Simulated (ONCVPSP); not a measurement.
## Po: variants of one ONCV potential

Base potential:

polonium (Po), optimised norm-conserving Vanderbilt (ONCV), made with ONCVPSP 4.0.1 (PBE, scalar-relativistic). Core [Kr] 4d10 4f14, reference 5s2 5p6 5d10 6s2 6p3.75 (charge +0.25). Waves: 5s+6s: rc 1.55 bohr, ncon 4, nbas 7, qcut 7.8 1/bohr, 2 projectors; 5p+6p: rc 1.25 bohr, ncon 4, nbas 7, qcut 12 1/bohr, 2 projectors; 5d: rc 1.15 bohr, ncon 3, nbas 6, qcut 8.5 1/bohr, 2 projectors, debl 2.4 Ha. Local part: polynomial inside 1.00 bohr (lpopt 5, dvloc0 2 Ha). Core correction: Teter function, fcfact 1.75, rcfact 1.1.

All-electron outer shells of the reference configuration (PBE, scalar-relativistic, ld1.x):

| shell | level (eV) | outermost node (bohr) | outermost maximum (bohr) |
| --- | --- | --- | --- |
| 4d | -460.94 | 0.18 | 0.38 |
| 4f | -175.14 | – | 0.34 |
| 5s | -173.92 | 0.43 | 0.76 |
| 5p | -108.20 | 0.47 | 0.83 |
| 5d | -35.23 | 0.50 | 0.99 |
| 6s | -18.82 | 0.96 | 1.79 |
| 6p | -7.36 | 1.11 | 2.30 |

Cutoffs, loose and tight: the cutoffs (Ha) at which the residual kinetic energy of the hardest occupied pseudo-wave falls to 1 and 0.1 mHa per electron. They do not see the model core or the augmentation charge, which bear on the density cutoff. Test errors are all-electron minus pseudo excitation energies from the reference, over the configurations 5s2 5p6 5d10 6s2 6p4; 5s2 5p6 5d10 6s2 6p3; 5s2 5p6 5d10 6s2 6p2; 5s2 5p6 5d9 6s2 6p5. A dash means not determined; rows that change the core or the reference have their own tests.

| change | outcome | cutoff, loose | cutoff, tight | bound ghosts | GHOST(+) flags above zero | largest test error (meV) |
| --- | --- | --- | --- | --- | --- | --- |
| base | generated | 50 Ha | 58 Ha | none | s | -14 |
| local potential polynomial inside 1.00 bohr (lpopt 5, dvloc0 -2 Ha) | generated | 50 Ha | 58 Ha | none | s | -13 |
| local potential polynomial inside 1.00 bohr (lpopt 5, dvloc0 0 Ha) | generated | 50 Ha | 58 Ha | none | s | -13 |
| local potential polynomial inside 1.00 bohr (lpopt 5, dvloc0 0.5 Ha) | generated | 50 Ha | 58 Ha | none | s | -14 |
| local potential polynomial inside 1.00 bohr (lpopt 5, dvloc0 2.5 Ha) | generated | 50 Ha | 58 Ha | none | s | -14 |
| local potential polynomial inside 1.00 bohr (lpopt 5, dvloc0 4.5 Ha) | generated | 50 Ha | 58 Ha | none | s | -14 |
| local potential polynomial inside 1.00 bohr (lpopt 5, dvloc0 6 Ha) | generated | 50 Ha | 58 Ha | none | s | -14 |
| local potential polynomial inside 1.00 bohr (lpopt 5, dvloc0 7.5 Ha) | generated | 50 Ha | 58 Ha | none | none | -14 |
| local potential polynomial inside 1.00 bohr (lpopt 5, dvloc0 9 Ha) | generated | 50 Ha | 58 Ha | none | none | -14 |

Reading the sweep of the dvloc0 (base included, trends over the rows without a ghost): The loose cutoff stays near 50 Ha. The median size of the test errors (rows with all tests solved) stays near 6.8 meV.

Timing: 9 timed runs behind this took 3.3 s of wall time each, on one thread (processor not recorded).
